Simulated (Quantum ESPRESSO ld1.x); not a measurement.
Rn IV, 83 electrons, occupied as [Xe] 4f14 5d9 6s2 6p3 6d1 (not the ground configuration). All-electron calculation, non-relativistic Kohn-Sham, LDA (Slater exchange, Perdew-Zunger correlation), spin-polarised, spherical densities, point nucleus; open shells are filled with parallel spins first; relativity is left out, which matters for an element this heavy. Program: ld1.x of Quantum ESPRESSO 7.5.

Normalised radial functions P(r) = r R(r), r in bohr:

```
   r/bohr * 6p down (the largest magnitude, 0.814, reaches the edge; | marks zero)
 0.001705                             *
 0.002329                             *
 0.003156                             *
 0.004278                             *
 0.005844                             |*
  0.00792                             |*
  0.01082                             | *
  0.01466                             | *
  0.01987                             |  *
  0.02715                             |   *
   0.0368                             |    *
  0.05027                             |   *
  0.06813                             |*
  0.09233                         *   |
   0.1261                      *      |
    0.171                         *   |
   0.2317                             |    *
   0.3165                             |         *
    0.429                             |  *
   0.5861                  *          |
   0.7943                *            |
    1.076                             |*
    1.471                             |                   *
    1.993                             |                          *
    2.701                             |                   *
     3.69                             |       *
    5.001                             | *
    6.832                             *
     9.26                             *
```

6p down (empty): eigenvalue -35.695 eV, 4 radial nodes at r = 0.0709, 0.197, 0.457, 1.06 bohr, <r> = 2.14 bohr, 90 % of the charge inside 3.06 bohr.

Cost: the calculation behind this took 1.4 s on one thread of Intel Xeon at 2.6 GHz. The host was shared with other jobs.
